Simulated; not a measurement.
C2H2BO, SMILES `C#C[B-]O` (lower singlet) (charge -1, multiplicity 1). This singlet lies 0.40 eV below the relaxed triplet at the level frozen-core SC-NEVPT2@CASSCF(2e,2o)/aug-cc-pVTZ.

Cartesian coordinates (Å):
```xyz
6

C      1.5758     0.2414    -0.0432
C      0.4573    -0.2509     0.0593
B     -0.8932    -0.9708     0.1598
O     -1.9925    -0.1813     0.4934
H      2.6179     0.4003    -0.1938
H     -1.7653     0.7613     0.6270
```
Charge -1, spin multiplicity 1.

The restricted HF start is unstable towards unrestricted orbitals.

Q: Give the natural occupations of the active orbitals, the CASSCF energy and the corrected energy for frozen-core SC-NEVPT2@CASSCF(2e,2o)/aug-cc-pVTZ // B3LYP-D3(BJ)/def2-TZVPD run with an electronic-structure code.

A: 
```json
{
  "natural_occupations": "1.94, 0.06",
  "CASSCF energy": "-176.4366 Ha",
  "corrected_energy": "-177.0758 Ha"
}
```
